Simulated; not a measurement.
Program: an electronic-structure code. Geometries: PBE0-D4/def2-TZVP. ΔE: electronic, gas phase. CCSD(T)/CBS adds triple-zeta CCSD(T) − MP2 to the extrapolated MP2 energy (def2 sets, frozen cores). For As outer-core shells are correlated without core-valence functions, which leaves a few kJ/mol of doubt a bond. Scalar relativity is left out up to krypton. Each species was taken in one conformer, which may not be the lowest.

`CN[AsH]C` + `FB(F)C[SiH3]` → `C[AsH]C[SiH3]` + `CNB(F)F`  (redistribution)

`CN[AsH]C`:

Cartesian coordinates in Å:
```
C 1.863 0.295 -0.904
N 0.512 0.460 -0.404
As -0.338 -1.079 0.178
C -2.070 -0.244 0.550
H 2.187 1.212 -1.404
H 2.610 0.048 -0.136
H 1.878 -0.506 -1.647
H 0.458 1.211 0.271
H 0.101 -1.105 1.657
H -2.693 -0.949 1.102
H -2.550 -0.011 -0.399
H -1.959 0.669 1.135
```

`FB(F)C[SiH3]`:

Z-matrix (Å, degrees):
```
C
Si 1 1.887
B 1 1.546 2 112.5
H 1 1.093 2 106.7 3 121.8
H 1 1.093 2 106.6 3 -121.7
H 2 1.486 1 110.2 3 -60.0
H 2 1.486 1 109.5 3 -179.9
H 2 1.486 1 110.2 3 60.2
F 3 1.324 1 122.0 2 89.5
F 3 1.324 1 122.0 2 -88.7
```

`C[AsH]C[SiH3]`:

```xyz
13

C     0.447   -2.051   -1.152
As   -0.770   -0.517   -0.948
C     0.432    0.660    0.090
Si   -0.497    1.929    1.102
H     0.915   -2.326   -0.207
H    -0.113   -2.901   -1.543
H     1.220   -1.784   -1.875
H    -1.500   -1.078    0.271
H     1.069    0.059    0.744
H     1.075    1.171   -0.631
H     0.442    2.891    1.741
H    -1.438    2.694    0.239
H    -1.281    1.253    2.170
```

`CNB(F)F`:

Cartesian coordinates in Å:
```
C -1.039 -0.232 0.455
N 0.329 0.220 0.363
B 1.133 0.174 -0.770
F 0.688 -0.317 -1.925
F 2.387 0.623 -0.738
H -1.716 0.584 0.724
H -1.353 -0.625 -0.511
H -1.151 -1.029 1.196
H 0.722 0.603 1.207
```

```csv
species,CCSD(T)/CBS(def2) energy (Eh)
`CN[AsH]C`,-2370.61607
`FB(F)C[SiH3]`,-554.65712
`C[AsH]C[SiH3]`,-2605.60300
`CNB(F)F`,-319.70892
```

Task: Work out ΔE.

Result: ΔE = (-2605.60300) + (-319.70892) − (-2370.61607) − (-554.65712) = -0.03873 Eh = -101.7 kJ/mol.

Largest T1 diagnostic among the species: 0.012.

From PBE to PBE0 (25 % exact exchange), in def2-TZVPP and without D4, ΔE moves by −4.1 kJ/mol.

Wall times of runs on species here (9 to 13 atoms): PBE0-D4/def2-TZVPP single point (4 runs), 2.3 to 6 s each; PBE0-D4/def2-TZVP relaxation (4 runs), 22 to 64 s each; CCSD(T)/def2-TZVPP single point (4 runs), 1.8 to 4.1 min each; PBE0-D4/def2-TZVP vibrational analysis (2 runs), 2.9 to 3.7 min each. They ran on 2 to 4 threads of various AMD EPYC and Arm Neoverse processors (where recorded). Some hosts were shared with other jobs. The program was a development build.
